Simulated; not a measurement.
`FB(F)C[SiH3]` + `[OH][Zn][O][SiH3]` → `[SiH3][O][Zn][O][SiH3]` + `CB(F)F`  (ligand exchange at the Si–C bond)

Computed with an electronic-structure code on PBE0-D4/def2-TZVP structures; ΔE is electronic, products minus reactants. CCSD(T)/CBS adds triple-zeta CCSD(T) − MP2 to the extrapolated MP2 energy (def2 sets, frozen cores). DFT in def2-TZVPP. Scalar relativity is left out up to krypton. One conformer a species, not always the lowest.

```
         level  ΔE (kJ/mol)
        PBE-D4        -84.5
       ωB97M-V        -99.8
        r2SCAN        -98.5
CCSD/CBS(def2)       -106.0
```

Task: What does CCSD(T)/CBS give? (Best estimate.)

Result: the program gave: -102.4 kJ/mol. The listed levels differ from it by 17.9, 2.6, 3.9, -3.6 kJ/mol.

Largest T1 diagnostic among the species: 0.016.

From PBE to PBE0 (25 % exact exchange), in def2-TZVPP and without D4, ΔE moves by −8.0 kJ/mol. In def2-TZVPP, CCSD(T) changes the Hartree–Fock value by +26.6 kJ/mol (the triples alone add +3.6 kJ/mol) and MP2 changes it by +26.4 kJ/mol.

CCSD(T)/CBS has its own doubt, a few kJ/mol, so smaller differences from it don't rank the levels.

Wall times of runs on species here: CCSD(T)/def2-TZVPP single point (2 runs), 23 s to 2 min each. They ran on 4 threads of Arm Neoverse V1. Shared hosts; development build.
